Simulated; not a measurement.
Cost and result up the ladder for W(OMe)F5 (CH3F5OW) (11 atoms). The state is a singlet with charge 0. Geometry: r2SCAN-D4/def2-SVP.

```xyz
11

W    -0.8615   -0.7729   -0.4064
O     0.3462    0.2013    0.5724
C     1.3399    1.1711    0.7492
H     2.2191    0.9028    0.1407
H     1.6203    1.2115    1.8124
H     0.9509    2.1510    0.4276
F    -2.0172   -1.6418   -1.5769
F     0.4626   -1.0575   -1.6937
F    -2.2391   -0.5795    0.8282
F    -1.3927    0.8080   -1.2495
F    -0.4285   -2.3938    0.3961
```

The program on 2 threads of AMD EPYC 7R13 on a shared host and a share (18 GiB) of an NVIDIA H100 80GB HBM3. Times are rough, and most runs start from the orbitals of an earlier one. B3LYP-D4/def2-TZVP serves as the yardstick here, not as an exact answer. Differences are given only for rows in sets of like size (and for xTB, whose basis is part of the method), since another set adds its own error. Binding counts from free atoms at the same level (W quintet, O triplet, C triplet, H doublet, F doublet; other spins of the atoms weren't run), without zero-point energy or a counterpoise term.

In the def2 sets W takes a core potential; there is no spin–orbit coupling. B3LYP takes the VWN-RPA correlation. Correlated methods freeze 7 core orbitals; core or outer-core shells of W are correlated, in sets that lack core-valence functions. The rows differ in basis, and correlated rows in double-zeta sets carry the largest basis error.

Correlated methods converge slowly with the basis, most of all in double-zeta sets.

```
                level  functions  wall time  binding energy per atom (eV)  difference from B3LYP-D4/def2-TZVP (eV)
LDA (SPW92)/def2-TZVP        275      2.9 s                          5.34                                     0.91
   B3LYP-D4/def2-TZVP        275        3 s                          4.42                                     0.00
        MP2/def2-TZVP        275      3.4 s                          4.54                                     0.11
     CCSD(T)/def2-SVP        145      4.9 s                          4.19                                        –
```
